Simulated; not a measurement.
The numbers below are computed, except where a source is named.
At0.375+, configuration [He] 2s2 2p5.625 3s2 3p6 3d10 4s2 4p6 4d10 4f14 5s2 5p6 5d10 6s2 6p5 (fractional occupations, a model configuration).

Code: a radial shooting solver on a logarithmic mesh with Libxc functionals. Model: Dirac Kohn-Sham, LDA (Slater exchange, Perdew-Wang correlation), spin-unpolarised, spherical densities, finite nucleus; open shells are shared between the two j in proportion to 2j + 1; Fermi nuclear charge, rms radius 5.5391 fm.

Energy parts (hartree):
part                       energy
total                 -22700.9250
kinetic                26757.9476
electron-nucleus      -57724.8112
Hartree                 8665.1132
exchange-correlation    -399.1745

Orbitals (lengths in bohr, moments of r in powers of bohr):
| orbital | occ. | eigenvalue (hartree) | <r> | <r^4> |
|---|---|---|---|---|
| 1s1/2 | 2 | -3519.111 | 0.01530 | 2.961e-07 |
| 2s1/2 | 2 | -640.0941 | 0.06354 | 0.00004151 |
| 2p1/2 | 1.875 | -616.7723 | 0.05188 | 0.00002416 |
| 2p3/2 | 3.75 | -520.9259 | 0.06115 | 0.00004066 |
| 3s1/2 | 2 | -156.7039 | 0.1650 | 0.001483 |
| 3p1/2 | 2 | -145.9264 | 0.1554 | 0.001270 |
| 3p3/2 | 4 | -124.2346 | 0.1723 | 0.001860 |
| 3d3/2 | 4 | -106.4502 | 0.1490 | 0.001197 |
| 3d5/2 | 6 | -101.8469 | 0.1541 | 0.001340 |
| 4s1/2 | 2 | -37.12076 | 0.3620 | 0.03158 |
| 4p1/2 | 2 | -32.33554 | 0.3616 | 0.03274 |
| 4p3/2 | 4 | -26.89525 | 0.3967 | 0.04696 |
| 4d3/2 | 4 | -19.05699 | 0.3974 | 0.05195 |
| 4d5/2 | 6 | -18.03288 | 0.4084 | 0.05770 |
| 4f5/2 | 6 | -7.71819 | 0.4106 | 0.07516 |
| 4f7/2 | 8 | -7.47138 | 0.4164 | 0.07940 |
| 5s1/2 | 2 | -7.10941 | 0.7838 | 0.6735 |
| 5p1/2 | 2 | -5.37601 | 0.8270 | 0.8638 |
| 5p3/2 | 4 | -4.24751 | 0.9122 | 1.284 |
| 5d3/2 | 4 | -1.75820 | 1.085 | 2.925 |
| 5d5/2 | 6 | -1.60703 | 1.121 | 3.361 |
| 6s1/2 | 2 | -0.86031 | 1.914 | 25.57 |
| 6p1/2 | 1.66667 | -0.46246 | 2.280 | 56.16 |
| 6p3/2 | 3.33333 | -0.33955 | 2.616 | 99.13 |

The highest occupied level is 6p3/2 at -9.240 eV. The density falls to 0.001 e/bohr^3 at r = 4.51 bohr. The electron density at the nucleus is 3.49e+06 e/bohr^3.

The run behind this took 0.17 s of wall time on one thread (processor not recorded).
